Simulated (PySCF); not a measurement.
Isomers of C5H13OPSSi.

All values: PBE0/pcSseg-1 (PySCF) at GFN2-xTB geometries, gas phase, one conformer each.

(1) Rank by the lowest IAO charge on any atom, highest value first.
A. `[O:1]=[P:2]1([CH2:3][SiH3:4])[CH2:5][CH2:6][S:7][CH2:8][CH2:9]1` with O1–P2–C3–Si4 53°, O1–P2–C5–C6 60°, P2–C5–C6–S7 70°, C5–C6–S7–C8 -67°, C6–S7–C8–C9 67°
B. `[CH3:1][CH2:2][P@:3](=[S:4])([CH2:5][SiH3:6])[C:7]([CH3:8])=[O:9]` with C1–C2–P3–S4 63°, C2–P3–C5–Si6 -155°, C2–P3–C7–C8 -51°
C. `[CH3:1][O:2][Si@H:3]1[CH2:4][CH2:5][P@@H:6](=[S:7])[CH2:8][CH2:9]1` with C1–O2–Si3–C4 179°, O2–Si3–C4–C5 70°, Si3–C4–C5–P6 58°, C4–C5–P6–S7 170°, C5–P6–C8–C9 61°

(2) Rank by the lowest Hirshfeld charge on any atom, lowest value first.
A. `[CH3:1][CH2:2][P@:3](=[S:4])([CH2:5][SiH3:6])[C:7]([CH3:8])=[O:9]` with C1–C2–P3–S4 63°, C2–P3–C5–Si6 -155°, C2–P3–C7–C8 -51°
B. `[O:1]=[P:2]1([CH2:3][SiH3:4])[CH2:5][CH2:6][S:7][CH2:8][CH2:9]1` with O1–P2–C3–Si4 53°, O1–P2–C5–C6 60°, P2–C5–C6–S7 70°, C5–C6–S7–C8 -67°, C6–S7–C8–C9 67°
C. `[CH3:1][O:2][Si@H:3]1[CH2:4][CH2:5][P@@H:6](=[S:7])[CH2:8][CH2:9]1` with C1–O2–Si3–C4 179°, O2–Si3–C4–C5 70°, Si3–C4–C5–P6 58°, C4–C5–P6–S7 170°, C5–P6–C8–C9 61°
D. `[SiH3:1][CH2:2][P:3]1(=[S:4])[CH2:5][CH2:6][O:7][CH2:8][CH2:9]1` with Si1–C2–P3–S4 58°, C2–P3–C5–C6 163°, P3–C5–C6–O7 -64°, C5–C6–O7–C8 70°, C6–O7–C8–C9 -70°

(3) Rank by dipole moment, highest first.
A. `[O:1]=[P:2]1([CH2:3][SiH3:4])[CH2:5][CH2:6][S:7][CH2:8][CH2:9]1` with O1–P2–C3–Si4 53°, O1–P2–C5–C6 60°, P2–C5–C6–S7 70°, C5–C6–S7–C8 -67°, C6–S7–C8–C9 67°
B. `[SiH3:1][CH2:2][P:3]1(=[S:4])[CH2:5][CH2:6][O:7][CH2:8][CH2:9]1` with Si1–C2–P3–S4 58°, C2–P3–C5–C6 163°, P3–C5–C6–O7 -64°, C5–C6–O7–C8 70°, C6–O7–C8–C9 -70°
C. `[CH3:1][CH2:2][P@:3](=[S:4])([CH2:5][SiH3:6])[C:7]([CH3:8])=[O:9]` with C1–C2–P3–S4 63°, C2–P3–C5–Si6 -155°, C2–P3–C7–C8 -51°
D. `[CH3:1][O:2][Si@H:3]1[CH2:4][CH2:5][P@@H:6](=[S:7])[CH2:8][CH2:9]1` with C1–O2–Si3–C4 179°, O2–Si3–C4–C5 70°, Si3–C4–C5–P6 58°, C4–C5–P6–S7 170°, C5–P6–C8–C9 61°

Results:

(1) C (-0.638 e), B (-0.774 e), A (-0.936 e).

(2) B (-0.396 e), C (-0.352 e), D (-0.312 e), A (-0.299 e).

(3) D (5.75 D), C (4.82 D), B (3.50 D), A (2.93 D).

All values together:

```
                   SMILES  μ (D)  HOMO (eV)  LUMO (eV)  lowest IAO charge (e)  highest IAO charge (e)  lowest Hirshfeld charge (e)  highest Hirshfeld charge (e)
CC[P@](=S)(C[SiH3])C(C)=O   4.82      -6.55      -1.68             -0.774 (C)              +1.031 (P)                   -0.299 (S)                    +0.332 (P)
      [SiH3]CP1(=S)CCOCC1   3.50      -6.53       0.54             -0.769 (C)              +1.082 (P)                   -0.312 (S)                    +0.344 (P)
 CO[Si@H]1CC[P@@H](=S)CC1   5.75      -6.30       0.54             -0.638 (O)             +1.128 (Si)                   -0.352 (S)                   +0.417 (Si)
      O=P1(C[SiH3])CCSCC1   2.93      -6.57       0.59             -0.936 (O)              +1.519 (P)                   -0.396 (O)                    +0.427 (P)
```

Conformers: `[CH3:1][CH2:2][P@:3](=[S:4])([CH2:5][SiH3:6])[C:7]([CH3:8])=[O:9]` with C1–C2–P3–S4 63°, C2–P3–C5–Si6 -155°, C2–P3–C7–C8 -51°; `[SiH3:1][CH2:2][P:3]1(=[S:4])[CH2:5][CH2:6][O:7][CH2:8][CH2:9]1` with Si1–C2–P3–S4 58°, C2–P3–C5–C6 163°, P3–C5–C6–O7 -64°, C5–C6–O7–C8 70°, C6–O7–C8–C9 -70°; `[CH3:1][O:2][Si@H:3]1[CH2:4][CH2:5][P@@H:6](=[S:7])[CH2:8][CH2:9]1` with C1–O2–Si3–C4 179°, O2–Si3–C4–C5 70°, Si3–C4–C5–P6 58°, C4–C5–P6–S7 170°, C5–P6–C8–C9 61°; `[O:1]=[P:2]1([CH2:3][SiH3:4])[CH2:5][CH2:6][S:7][CH2:8][CH2:9]1` with O1–P2–C3–Si4 53°, O1–P2–C5–C6 60°, P2–C5–C6–S7 70°, C5–C6–S7–C8 -67°, C6–S7–C8–C9 67°.

Timing: 4 timed runs behind this (PBE0/pcSseg-1 NMR shielding; inputs of 22 atoms) took 45 s to 3.8 min of wall time each, on one thread of Arm Neoverse V1 (where recorded). Some hosts were shared with other jobs.
